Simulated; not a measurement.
Reactions of `[OH][SnH]([F])[F]`.

Program: an electronic-structure code. Geometries: PBE0-D4/def2-TZVP. ΔE: electronic, gas phase. CCSD(T)/CBS adds triple-zeta CCSD(T) − MP2 to the extrapolated MP2 energy (def2 sets, frozen cores). This one scheme is used for every species, atoms too. No spin–orbit coupling; open shells (•) take unrestricted orbitals. Spin–orbit coupling would lower the free atoms: a little for F. Elements past krypton have def2 core potentials. For In, Sn outer-core shells are correlated without core-valence functions, so the limit isn't a true one: a few kJ/mol of doubt a bond, and 10 to 20 or more in all where bonds break to atoms. One conformer a species, not always the lowest.

Problem. Order these by ΔE at CCSD(T)/CBS, lowest first. (Best estimate.)
A. `[OH][SnH]([F])[F]` → F• + `[OH][SnH][F]`•
B. `[OH][SnH]([F])[F]` + `BBN` → `[BH2][SnH]([OH])[F]` + `NBF`
C. `[OH][SnH]([F])[F]` + `C=C(C=N)OC` → `C[O][Sn]([OH])([F])[F]` + `C=CC=N`
D. `[OH][SnH]([F])[F]` → `[OH]`• + `[F][SnH][F]`•
E. `[OH][SnH]([F])[F]` + dimethylamine → `C[N](C)[SnH]([OH])[F]` + H–F
F. `[OH][SnH]([F])[F]` + `[F][In]([Cl])[O][SiH3]` → `[F][SnH]([F])[F]` + `[OH][In]([Cl])[O][SiH3]`
G. `[OH][SnH]([F])[F]` → H–F + `[OH][Sn][F]`
H. `[OH][SnH]([F])[F]` + `N=C=O` → `O=C=[N][SnH]([F])[F]` + H₂O

Solution. B (-21.9 kcal/mol), C (-13.8 kcal/mol), H (-4.5 kcal/mol), F (+0.2 kcal/mol), G (+2.8 kcal/mol), E (+11.8 kcal/mol), D (+98.6 kcal/mol), A (+121.2 kcal/mol).

Largest T1 diagnostic: 0.018, for `[OH][SnH][F]`•.

Wall-clock times of runs on species here (2 to 14 atoms): PBE0-D4/def2-TZVP relaxation (20 runs), 0.76 s to 3.7 min each on 2 to 4 threads, plus one NVIDIA H100 GPU for 3 of the runs; PBE0-D4/def2-TZVP vibrational analysis (19 runs), 0.8 s to 4.5 min each on 2 to 4 threads, plus one NVIDIA H100 GPU for 2 of the runs. They ran on various AMD EPYC and Arm Neoverse processors (where recorded). Some hosts and some GPUs were shared, so the times are rough. The program was a development build.
